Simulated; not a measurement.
Input (PBE/def2-TZVP):

Input:
```yaml
crystal:
  periodic: [false, false, false]
  atoms:
    - {symbol: Ge, position_ang: [-0.00000000, -0.00000000, -0.00000000]}
    - {symbol: H, position_ang: [0.01334437, -0.02292427, 1.72509255]}
    - {symbol: H, position_ang: [-0.01334437, 0.02292427, -1.72509255]}
    - {symbol: H, position_ang: [1.59004196, 0.02108846, -0.01201945]}
    - {symbol: H, position_ang: [-0.81314366, 1.36639026, 0.02444761]}
    - {symbol: H, position_ang: [-0.77689830, -1.38747872, -0.01242816]}
basis:
  gaussian:
    orbitals: def2-TZVP
hamiltonian:
  xc: {name: PBE}
total_charge: -1
relax: {f_tol: 0.003, max_steps: 100}
```

End of the output:

```
mean field evaluation 8: about -56588.9394 eV, gradient 2.9e-2 eV
mean field -56588.93941579 eV, -2079.6051661695 hartree, gradient 3.7e-5 eV, S^2 0.000000; 0 other end points of the search recorded, 0 dependent functions left out
the calculation of the forces begins
reference -56588.93945105 eV, -2079.6051674654 hartree; 19, 19 occupied and 59, 59 virtual orbitals, 578 factors
relax step   1: F+E_penalty+E_count = -56588.93941579 eV  Δ(F+E_penalty+E_count) = +0.000e0 eV  max|allowed force component| = 1.484e-1 eV/Å  Δτ_max = 0.0000 Å  (22 SCF iters, accepted)
these checks for a lower state are left out or cut short: starts, cluster_reference, orbital_swaps, neighbouring_geometries, increment
integrals: 0.02 GiB planned
578 factors; their error is unknown
mean field: 0.15 GiB planned
mean field evaluation 16: about -56588.9550 eV, gradient 5.7e-4 eV
mean field -56588.94241419 eV, -2079.6052763587 hartree, gradient 3.0e-5 eV, S^2 0.000000; 0 other end points of the search recorded, 0 dependent functions left out
the calculation of the forces begins
reference -56588.94244945 eV, -2079.6052776545 hartree; 19, 19 occupied and 59, 59 virtual orbitals, 578 factors
relax step   2: F+E_penalty+E_count = -56588.94241419 eV  Δ(F+E_penalty+E_count) = -2.998e-3 eV  max|allowed force component| = 2.223e-2 eV/Å  Δτ_max = 0.0095 Å  (23 SCF iters, accepted)
these checks for a lower state are left out or cut short: starts, cluster_reference, orbital_swaps, neighbouring_geometries, increment
integrals: 0.02 GiB planned
578 factors; their error is unknown
mean field: 0.15 GiB planned
mean field -56588.94254372 eV, -2079.6052811187 hartree, gradient 9.2e-6 eV, S^2 0.000000; 0 other end points of the search recorded, 0 dependent functions left out
the calculation of the forces begins
reference -56588.94257897 eV, -2079.6052824142 hartree; 19, 19 occupied and 59, 59 virtual orbitals, 578 factors
relax step   3: F+E_penalty+E_count = -56588.94254372 eV  Δ(F+E_penalty+E_count) = -1.295e-4 eV  max|allowed force component| = 1.018e-2 eV/Å  Δτ_max = 0.0019 Å  (20 SCF iters, accepted)
these checks for a lower state are left out or cut short: starts, cluster_reference, orbital_swaps, neighbouring_geometries, increment
integrals: 0.02 GiB planned
578 factors; their error is unknown
mean field: 0.15 GiB planned
mean field evaluation 32: about -56588.9426 eV, gradient 7.2e-5 eV
mean field -56588.94257717 eV, -2079.6052823482 hartree, gradient 7.2e-5 eV, S^2 0.000000; 0 other end points of the search recorded, 0 dependent functions left out
the calculation of the forces begins
reference -56588.94261242 eV, -2079.6052836436 hartree; 19, 19 occupied and 59, 59 virtual orbitals, 578 factors
relax step   4: F+E_penalty+E_count = -56588.94257717 eV  Δ(F+E_penalty+E_count) = -3.346e-5 eV  max|allowed force component| = 2.078e-4 eV/Å  Δτ_max = 0.0022 Å  (17 SCF iters, accepted)
integrals: 0.02 GiB planned
578 factors; their error is unknown
mean field: 0.15 GiB planned
mean field -56588.94257717 eV, -2079.6052823482 hartree, gradient 7.2e-5 eV, S^2 0.000000; 1 other end points of the search recorded, 0 dependent functions left out
the calculation of the forces begins
reference -56588.94261242 eV, -2079.6052836436 hartree; 19, 19 occupied and 59, 59 virtual orbitals, 578 factors
Total energy: -56588.94261242 eV, -2079.6052836436 hartree
Atom 0 at    -0.000007    -0.000000     0.000000 Å, force     0.000001     0.000000    -0.000000 eV/Å
Atom 1 at     0.013383    -0.022994     1.730353 Å, force    -0.000038     0.000000    -0.000058 eV/Å
Atom 2 at    -0.013387     0.022994    -1.730353 Å, force    -0.000037    -0.000001     0.000058 eV/Å
Atom 3 at     1.602513     0.021254    -0.012114 Å, force     0.000208     0.000003    -0.000002 eV/Å
Atom 4 at    -0.819516     1.377131     0.024640 Å, force    -0.000068     0.000087     0.000002 eV/Å
Atom 5 at    -0.782986    -1.398384    -0.012526 Å, force    -0.000066    -0.000089    -0.000001 eV/Å
Dipole moment:    -0.000006    -0.000000     0.000000 e Å
```
